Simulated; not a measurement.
CH$_{6}$ClNSi, singlet: a trajectory.

in.yaml

```yaml
crystal:
  periodic: [false, false, false]
  atoms:
    - {symbol: Si, position_ang: [-0.899568, 1.323546, 0.073273]}
    - {symbol: N, position_ang: [0.128248, -0.052656, -0.605919]}
    - {symbol: C, position_ang: [0.405200, -1.201872, 0.237394]}
    - {symbol: H, position_ang: [-1.253474, -0.047985, -0.703646]}
    - {symbol: H, position_ang: [-0.555574, 2.378887, -0.928436]}
    - {symbol: Cl, position_ang: [-0.029482, 2.005536, 1.847655]}
    - {symbol: H, position_ang: [0.821447, 0.091380, -1.333725]}
    - {symbol: H, position_ang: [1.268733, -1.025994, 0.883773]}
    - {symbol: H, position_ang: [-0.461531, -1.369107, 0.886841]}
    - {symbol: H, position_ang: [0.576000, -2.101835, -0.357208]}
basis:
  gaussian: {orbitals: def2-SVP}
hamiltonian: {xc: pbe0, dispersion: d4}
md: {n_steps: 30, timestep: 1.0, temperature: 200, ensemble: nve, seed: 137, initial_velocities: maxwell_boltzmann}
```

Command:

```bash
dft run in.yaml --threads 4 --pin off --events-out ev --progress --plain --max-ram 9574MiB
```

The run's output:

```
Functional definition: PBE0
  name "PBE0"
  cite "Adamo & Barone, J. Chem. Phys. 110, 6158 (1999) doi:10.1063/1.478522"
  cite "Perdew, Burke & Ernzerhof, Phys. Rev. Lett. 77, 3865 (1996) doi:10.1103/PhysRevLett.77.3865"
  parent pbe
  parameter a = 0.25
  parameter kappa = 0.804
  parameter beta = 0.06672455060314922
  exchange = (1 - a)*pbe_x(kappa = kappa, mu = beta*pi^2/3) + a*exact_x
  correlation = pbe_c(beta = beta)
1002 factors; integrals over basis functions are off by at most 3.3e-4 eV
mean field evaluation 1: about -23000.2013 eV, gradient 4.6e1 eV
mean field evaluation 2: about -22989.0278 eV, gradient 8.0e1 eV
mean field evaluation 4: about -23005.0963 eV, gradient 4.0e0 eV
mean field evaluation 8: about -23005.1453 eV, gradient 5.9e-2 eV
mean field evaluation 16: about -23005.1453 eV, gradient 1.1e-5 eV
mean field -23005.14529707 eV, -845.4234962197 hartree, gradient 1.1e-5 eV, S^2 0.000000; 0 other end points of the search recorded, 0 dependent functions left out
the calculation of the forces begins
reference -23005.14532311 eV, -845.4234971769 hartree; 25, 25 occupied and 69, 69 virtual orbitals, 1002 factors
md step     0: t =     0.00 fs  T =   200.0 K  F+E_penalty+E_count = -23005.32400362 eV  E_kin = 0.206816 eV  conserved = -23005.11718763 eV  (27 SCF iters)
md step     1: t =     1.00 fs  T =   179.7 K  F+E_penalty+E_count = -23005.30088992 eV  E_kin = 0.185809 eV  conserved = -23005.11508123 eV  (26 SCF iters, 3 dispersion substeps)
md step     2: t =     2.00 fs  T =   125.0 K  F+E_penalty+E_count = -23005.24042767 eV  E_kin = 0.129247 eV  conserved = -23005.11118111 eV  (26 SCF iters, 3 dispersion substeps)
md step     3: t =     3.00 fs  T =    86.5 K  F+E_penalty+E_count = -23005.19915399 eV  E_kin = 0.089491 eV  conserved = -23005.10966300 eV  (27 SCF iters, 3 dispersion substeps)
md step     4: t =     4.00 fs  T =    86.7 K  F+E_penalty+E_count = -23005.20066707 eV  E_kin = 0.089705 eV  conserved = -23005.11096173 eV  (27 SCF iters, 3 dispersion substeps)
md step     5: t =     5.00 fs  T =   109.4 K  F+E_penalty+E_count = -23005.22614227 eV  E_kin = 0.113139 eV  conserved = -23005.11300302 eV  (27 SCF iters, 3 dispersion substeps)
md step     6: t =     6.00 fs  T =   128.7 K  F+E_penalty+E_count = -23005.24618826 eV  E_kin = 0.133120 eV  conserved = -23005.11306778 eV  (27 SCF iters, 3 dispersion substeps)
md step     7: t =     7.00 fs  T =   147.5 K  F+E_penalty+E_count = -23005.26273266 eV  E_kin = 0.152567 eV  conserved = -23005.11016521 eV  (27 SCF iters, 3 dispersion substeps)
md step     8: t =     8.00 fs  T =   204.5 K  F+E_penalty+E_count = -23005.31962796 eV  E_kin = 0.211512 eV  conserved = -23005.10811644 eV  (27 SCF iters, 3 dispersion substeps)
md step     9: t =     9.00 fs  T =   323.9 K  F+E_penalty+E_count = -23005.44609452 eV  E_kin = 0.334952 eV  conserved = -23005.11114217 eV  (29 SCF iters, 3 dispersion substeps)
md step    10: t =    10.00 fs  T =   466.9 K  F+E_penalty+E_count = -23005.60053214 eV  E_kin = 0.482811 eV  conserved = -23005.11772099 eV  (29 SCF iters, 3 dispersion substeps)
md step    11: t =    11.00 fs  T =   552.7 K  F+E_penalty+E_count = -23005.69598974 eV  E_kin = 0.571516 eV  conserved = -23005.12447375 eV  (29 SCF iters, 3 dispersion substeps)
md step    12: t =    12.00 fs  T =   543.1 K  F+E_penalty+E_count = -23005.67788842 eV  E_kin = 0.561587 eV  conserved = -23005.11630129 eV  (28 SCF iters, 3 dispersion substeps)
md step    13: t =    13.00 fs  T =   602.7 K  F+E_penalty+E_count = -23005.72034735 eV  E_kin = 0.623291 eV  conserved = -23005.09705641 eV  (28 SCF iters, 3 dispersion substeps)
md step    14: t =    14.00 fs  T =   874.5 K  F+E_penalty+E_count = -23006.03161448 eV  E_kin = 0.904324 eV  conserved = -23005.12729000 eV  (25 SCF iters, 3 dispersion substeps)
md step    15: t =    15.00 fs  T =  1070.4 K  F+E_penalty+E_count = -23006.24542819 eV  E_kin = 1.106855 eV  conserved = -23005.13857368 eV  (29 SCF iters, 3 dispersion substeps)
md step    16: t =    16.00 fs  T =  1013.8 K  F+E_penalty+E_count = -23006.17131346 eV  E_kin = 1.048341 eV  conserved = -23005.12297272 eV  (29 SCF iters, 5 dispersion substeps)
md step    17: t =    17.00 fs  T =   865.0 K  F+E_penalty+E_count = -23006.00589276 eV  E_kin = 0.894434 eV  conserved = -23005.11145854 eV  (29 SCF iters, 5 dispersion substeps)
md step    18: t =    18.00 fs  T =   795.7 K  F+E_penalty+E_count = -23005.92974063 eV  E_kin = 0.822845 eV  conserved = -23005.10689523 eV  (27 SCF iters, 5 dispersion substeps)
md step    19: t =    19.00 fs  T =   880.8 K  F+E_penalty+E_count = -23006.01892303 eV  E_kin = 0.910865 eV  conserved = -23005.10805828 eV  (27 SCF iters, 5 dispersion substeps)
md step    20: t =    20.00 fs  T =  1097.1 K  F+E_penalty+E_count = -23006.25193224 eV  E_kin = 1.134467 eV  conserved = -23005.11746571 eV  (25 SCF iters, 5 dispersion substeps)
md step    21: t =    21.00 fs  T =  1300.2 K  F+E_penalty+E_count = -23006.47978585 eV  E_kin = 1.344548 eV  conserved = -23005.13523807 eV  (27 SCF iters, 3 dispersion substeps)
md step    22: t =    22.00 fs  T =  1272.9 K  F+E_penalty+E_count = -23006.45629848 eV  E_kin = 1.316263 eV  conserved = -23005.14003549 eV  (28 SCF iters, 5 dispersion substeps)
md step    23: t =    23.00 fs  T =  1077.3 K  F+E_penalty+E_count = -23006.20845610 eV  E_kin = 1.113989 eV  conserved = -23005.09446729 eV  (28 SCF iters, 5 dispersion substeps)
md step    24: t =    24.00 fs  T =  1162.5 K  F+E_penalty+E_count = -23006.31503118 eV  E_kin = 1.202091 eV  conserved = -23005.11294066 eV  (24 SCF iters, 5 dispersion substeps)
md step    25: t =    25.00 fs  T =  1377.5 K  F+E_penalty+E_count = -23006.56818006 eV  E_kin = 1.424493 eV  conserved = -23005.14368680 eV  (24 SCF iters, 5 dispersion substeps)
md step    26: t =    26.00 fs  T =  1322.9 K  F+E_penalty+E_count = -23006.49607623 eV  E_kin = 1.367969 eV  conserved = -23005.12810675 eV  (25 SCF iters, 5 dispersion substeps)
md step    27: t =    27.00 fs  T =  1099.0 K  F+E_penalty+E_count = -23006.24875646 eV  E_kin = 1.136421 eV  conserved = -23005.11233532 eV  (25 SCF iters, 5 dispersion substeps)
md step    28: t =    28.00 fs  T =   927.8 K  F+E_penalty+E_count = -23006.06469717 eV  E_kin = 0.959449 eV  conserved = -23005.10524779 eV  (25 SCF iters, 5 dispersion substeps)
md step    29: t =    29.00 fs  T =   922.8 K  F+E_penalty+E_count = -23006.06101411 eV  E_kin = 0.954200 eV  conserved = -23005.10681445 eV  (26 SCF iters, 5 dispersion substeps)
md step    30: t =    30.00 fs  T =  1052.5 K  F+E_penalty+E_count = -23006.20901395 eV  E_kin = 1.088381 eV  conserved = -23005.12063335 eV  (27 SCF iters, 5 dispersion substeps)
Total energy: -23006.20904001 eV, -845.4625880517 hartree
Atom 0 at    -1.060781     1.417046     0.108177 Å, force    -0.014213     0.039371    -0.483067 eV/Å
Atom 1 at     0.161524    -0.213658    -0.789751 Å, force     0.699510    -1.065784     0.977690 eV/Å
Atom 2 at     0.419590    -1.234557     0.267732 Å, force    -1.648374    -0.761442    -0.526205 eV/Å
Atom 3 at    -0.167369    -0.722573    -1.694102 Å, force     1.086738     1.803717     1.777169 eV/Å
Atom 4 at    -0.078018     2.217483    -0.735347 Å, force    -0.248563     0.316997    -0.359155 eV/Å
Atom 5 at     0.026438     2.025543     1.882033 Å, force     0.109416    -0.529831    -0.031102 eV/Å
Atom 6 at     1.090022     0.277814    -0.759235 Å, force    -1.204197    -0.465637    -1.629603 eV/Å
Atom 7 at     1.159181    -0.855493     0.937097 Å, force     0.594217     0.454599     0.851837 eV/Å
Atom 8 at    -0.504064    -1.492228     0.845953 Å, force     0.408373     0.375149    -0.312683 eV/Å
Atom 9 at     0.787097    -2.181636    -0.135279 Å, force     0.217092    -0.167139    -0.264881 eV/Å
Dipole moment:     0.453927    -0.944494    -0.680344 e Å

[the SCF lines of later steps are left out]
```

The run took about 15 s on 4 CPU threads of an AMD EPYC 9R45 (shared host).
